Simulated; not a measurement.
The numbers below are computed, except where a source is named.
Species: Ba4+. Configuration: [Kr] 4d10 5s2 5p3.75 6p0.25 (fractional occupations, a model configuration). Level of theory: scalar-relativistic Kohn-Sham, PBEsol, spin-polarised, spherical densities, point nucleus; open shells are filled with parallel spins first (spin-orbit coupling, left out, can overturn this in heavy ions) (a radial shooting solver on a logarithmic mesh with Libxc functionals).

Unscreened Slater integrals over Kohn-Sham orbitals (cm^-1). They are taken over the spin-up orbitals. Empty in this configuration: 5d.

F0(6p,6p): 53209
F2(6p,6p): 29107
F0(6p,5p): 65307
F2(6p,5p): 20847
G0(6p,5p): 4081.6
G2(6p,5p): 5810.2
F0(6p,5s): 66483
G1(6p,5s): 6718.1
F0(6p,4d): 71092
F2(6p,4d): 10630
G1(6p,4d): 2561.6
G3(6p,4d): 2654.7
F0(6p,5d): 62409
F2(6p,5d): 25044
G1(6p,5d): 10233
G3(6p,5d): 9216.1
F0(5p,5p): 111820
F2(5p,5p): 61089
F0(5p,5s): 117950
G1(5p,5s): 79996
F0(5p,4d): 138050
F2(5p,4d): 41586
G1(5p,4d): 12469
G3(5p,4d): 12078
F0(5p,5d): 96827
F2(5p,5d): 49440
G1(5p,5d): 58479
G3(5p,5d): 36889
F0(5s,5s): 125650
F0(5s,4d): 152330
G2(5s,4d): 18105
F0(5s,5d): 100250
G2(5s,5d): 38827
F0(4d,4d): 247760
F2(4d,4d): 126060
F4(4d,4d): 84150
F0(4d,5d): 111580
F2(4d,5d): 26003
F4(4d,5d): 11667
G0(4d,5d): 6290.8
G2(4d,5d): 7617.3
G4(4d,5d): 6291.9
F0(5d,5d): 87367
F2(5d,5d): 47043
F4(5d,5d): 31930

Derived for the open shells (J is the average intra-shell exchange parameter used in DFT+U). 5p: J = F2/5 = 12220 cm^-1. 6p: J = F2/5 = 5821 cm^-1.

Timing: the run behind this needed 0.34 s of wall time on one thread (processor not recorded).
